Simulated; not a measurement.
Reactions of `C[SiH](S)[GaH2]`.

Isolated molecules relaxed with PBE0-D4/def2-TZVP; ΔE leaves out vibrations. CCSD(T)/CBS is the MP2 limit (def2-TZVPP, def2-QZVPP) plus CCSD(T) − MP2 in def2-TZVPP, frozen cores. This one scheme is used for every species. Functionals use def2-TZVPP. Elements past krypton have def2 core potentials. For Br, Ga, Ge, In outer-core shells are correlated without core-valence functions, which leaves a few kJ/mol of doubt a bond. Scalar relativity is left out up to krypton. One conformer a species, not always the lowest. Close contacts that the SMILES don't draw, and that count in the energies: Ga···S 2.78 Å in `C[SiH](S)[GaH2]`.

```
                                                                                   reaction  CCSD(T)/CBS(def2) (kJ/mol)
                                                    `C[SiH](S)[GaH2]` → `[GaH3]` + `C[Si]S`                         188
                                         `C[SiH](S)[GaH2]` + HBr → `C[SiH](S)Br` + `[GaH3]`                           ?
                              `C[SiH](S)[GaH2]` + `N[SiH3]` → `C[SiH](S)N[SiH3]` + `[GaH3]`                         -53
`C[SiH](S)[GaH2]` + `[CH3][GeH2][CH2][AlH2]` → `C[SiH]([AlH2])[GaH2]` + `[CH3][GeH2][CH2]S`                           ?
                    `C[SiH](S)[GaH2]` + `[OH][InH][Cl]` → `C[O][InH][Cl]` + `S[SiH2][GaH2]`                         108
                                                     `C[SiH](S)[GaH2]` → `C[SiH2][S][GaH2]`                         -97
                                                 `C[SiH](S)[GaH2]` → `[SiH3][CH2][GaH][SH]`                         -38
                                          `C[SiH](S)[GaH2]` + H–F → `C[SiH](F)S` + `[GaH3]`                           ?
                           `C[SiH](S)[GaH2]` + `CN=C(O)O` → `C/N=C(\O)OC` + `S[SiH2][GaH2]`                          91
                                          `C[SiH](S)[GaH2]` + H₂O → `C[SiH](O)[GaH2]` + H₂S                         -13
```

Fill in the missing values. (An estimate is asked.)

The calculation gave: `C[SiH](S)[GaH2]` + HBr → `C[SiH](S)Br` + `[GaH3]`: -84.4 kJ/mol; `C[SiH](S)[GaH2]` + `[CH3][GeH2][CH2][AlH2]` → `C[SiH]([AlH2])[GaH2]` + `[CH3][GeH2][CH2]S`: +116.6 kJ/mol; `C[SiH](S)[GaH2]` + H–F → `C[SiH](F)S` + `[GaH3]`: -123.1 kJ/mol.

Largest T1 diagnostic: 0.016, for `C[O][InH][Cl]`.

Wall-clock times of runs on species here (2 to 14 atoms): PBE0-D4/def2-TZVPP single point (22 runs), 0.15 to 6.5 s each on 2 to 4 threads, plus one NVIDIA H100 GPU for one of the runs; MP2/def2-QZVPP single point (16 runs), 3.7 to 50 s each on 2 to 4 threads, plus one NVIDIA H100 GPU for 2 of the runs; PBE0-D4/def2-TZVP relaxation (22 runs), 0.6 s to 3.3 min each on 2 to 4 threads, plus one NVIDIA H100 GPU for 2 of the runs; PBE0-D4/def2-TZVP vibrational analysis (17 runs), 0.8 s to 4.6 min each on 2 to 4 threads, plus one NVIDIA H100 GPU for one of the runs. They ran on various AMD EPYC and Arm Neoverse processors (where recorded). Some hosts and some GPUs were shared with other jobs. The program was a development build.
